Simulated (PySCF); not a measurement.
SiGeH4O

The system: SiGeH4O, a germylene (divalent Ge1, bonded to 1 O + 1 Si); neutral, singlet. The structure, one conformer, was relaxed in the gas phase by PBE0-D3(BJ)/def2-SVP. No frequency run checks that it is a minimum.

The strong deshielding of the divalent centre rests on a low-lying excitation, and density functionals tend to overstate it.

SMILES: [OH][Ge][SiH3]

Coordinates in Å:
```
Ge1     0.032   -1.806    0.328
Si2    -0.700    0.454   -0.492
O3      1.533   -1.239    1.119
H4     -0.563    0.531   -1.986
H5     -2.130    0.766   -0.164
H6      0.154    1.549    0.088
H7      1.704   -0.290    1.086
```

Shieldings: GIAO PBE0/pcSseg-2. Shifts are against computed references at the same level: H TMS (σ 31.24 ppm), Si TMS (σ 341.3 ppm). Core levels by delta-SCF with SCAN, pcX-2 on the ionised atom and pcseg-1 elsewhere, spin-free X2C (2p3/2 is the spin-free 2p value less a third of a first-order spin-orbit splitting); from the vacuum level, for chosen atoms.

Task: Give the shieldings and core levels atom by atom.

Result: 
```csv
atoms,bonded to,σ (ppm),δ (ppm),core level (eV)
Ge1,1 O + 1 Si,69.5,-,-
Si2,1 Ge + 3 H,431.6,-90.3,2p3/2 106.17
O3,1 Ge + 1 H,-18.5,-,1s 538.15
H4 H5 H6,1 Si,27.82,3.43,-
H7,1 O,22.00,9.24,-
```

Values are those of this one static structure, with the three H of a rotating XH3 group averaged; atoms that internal rotation interchanges would show their mean in an NMR spectrum.

Task: By CAM-B3LYP/def2-SVPD (TDDFT singlets, Tamm-Dancoff triplets, ionisation by delta-SCF), where does absorption start, and what does vertical ionisation take?

Result: The lowest singlet lies at 2.43 eV (f 0.003), the strongest of the first 6 at 6.27 eV (f 0.505), the lowest triplet at 1.62 eV; vertical ionisation takes 8.59 eV.

Shieldings and excitations lack spin-orbit coupling, which matters at and next to atoms heavier than Zn.

Cost: 3 timed runs behind this (inputs of 7 atoms) took 15 to 39 s of wall time each, on one thread of Arm Neoverse N1. For example: TDDFT CAM-B3LYP/def2-SVPD, 35 s; PBE0/pcSseg-2 NMR shielding, 39 s. The times give a sense of scale, and aren't a controlled comparison. The hosts were shared with other jobs, which can slow a run.
